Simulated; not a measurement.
Reactions of H3NO2SW, SMILES `[NH2][W](=[O])([OH])=[S]`.

Calculated with an electronic-structure code (gas phase, PBE0-D4/def2-TZVP geometries, no zero-point term in ΔE). CBS: MP2 limit from def2 TZ/QZ plus the TZ coupled-cluster correction, frozen cores. This one scheme is used for every species. Functionals use def2-TZVPP. def2 core potentials past Kr. For W outer-core shells are correlated without core-valence functions, which leaves a few kJ/mol of doubt a bond. One conformer a species, not always the lowest.

```
                                                                                                                                          reaction  PBE-D4 (kcal/mol)  HF/CBS(def2) (kcal/mol)
                                                                                 `[NH2][W](=[O])([OH])=[S]` + H–F → `[O]=[W]([OH])([F])=[S]` + NH₃              -12.2                    -13.1
                                                                                `[NH2][W](=[O])([OH])=[S]` + HCl → `[O]=[W]([OH])(=[S])[Cl]` + NH₃              -12.6                    -11.2
                                                                                `[NH2][W](=[O])([OH])=[S]` + H–F → `[NH2][W](=[O])([F])=[S]` + H₂O               -7.6                     -7.9
                                                                             `[NH2][W](=[O])([OH])=[S]` + CH₃OH → `C[O][W]([NH2])(=[O])=[S]` + H₂O               -3.2                     -2.2
`[NH2][W](=[O])([OH])=[S]` + `F[B-]1(Cl)OC(C(F)(F)F)=CC(C(F)(F)F)=[O+]1` → `[NH2][W](=[O])([F])=[S]` + `O[B-]1(Cl)OC(C(F)(F)F)=CC(C(F)(F)F)=[O+]1`               -0.6                      1.8
                                                                              `[NH2][W](=[O])([OH])=[S]` + NH₃ → `[NH2][W]([NH2])(=[O])=[S]` + H₂O                6.8                      7.4
                                                                                `[NH2][W](=[O])([OH])=[S]` + H₂O → `[O]=[W]([OH])([OH])=[S]` + NH₃               -6.3                     -7.0
                                                                              `[NH2][W](=[O])([OH])=[S]` + CH₄ → `[CH3][W]([NH2])(=[O])=[S]` + H₂O               25.7                     26.7
                                                                               `[NH2][W](=[O])([OH])=[S]` + CH₄ → `[CH3][W](=[O])([OH])=[S]` + NH₃               20.2                     20.3
                                                            `[NH2][W](=[O])([OH])=[S]` + `C[SiH](F)S` → `[CH3][W]([NH2])(=[O])=[S]` + `O[SiH](F)S`                1.4                     -3.3
```

Question: Give the CCSD(T)/CBS values in the same order. (Best estimate.)

Answer: the program gave: -9.3, -12.3, -6.2, -4.3, 0.9, 5.3, -4.8, 22.9, 18.9, -2.7 kcal/mol.

Largest T1 diagnostic: 0.023, for `[O]=[W]([OH])([OH])=[S]`.

Wall times of runs on species here (2 to 18 atoms): PBE-D4/def2-TZVPP single point (19 runs), 0.2 to 8 s each on 2 to 11 threads, plus one NVIDIA H100 GPU for 3 of the runs; PBE0-D4/def2-TZVPP single point (19 runs), 0.15 to 3.7 s each on 2 to 11 threads, plus one NVIDIA H100 GPU for 3 of the runs; PBE0-D4/def2-TZVP relaxation (19 runs), 0.65 s to 2.2 min each on 2 to 11 threads, plus one NVIDIA H100 GPU for 3 of the runs; CCSD(T)/def2-TZVPP single point (19 runs), 0.25 s to 5.1 min each on 2 to 11 threads, plus one NVIDIA H100 GPU for 4 of the runs; PBE0-D4/def2-TZVP vibrational analysis (17 runs), 0.8 s to 2.4 min each on 2 to 4 threads, plus one NVIDIA H100 GPU for one of the runs. They ran on various AMD EPYC, Arm Neoverse and Intel Xeon processors (where recorded). Some hosts and some GPUs were shared, so the times are rough. The program was a development build.
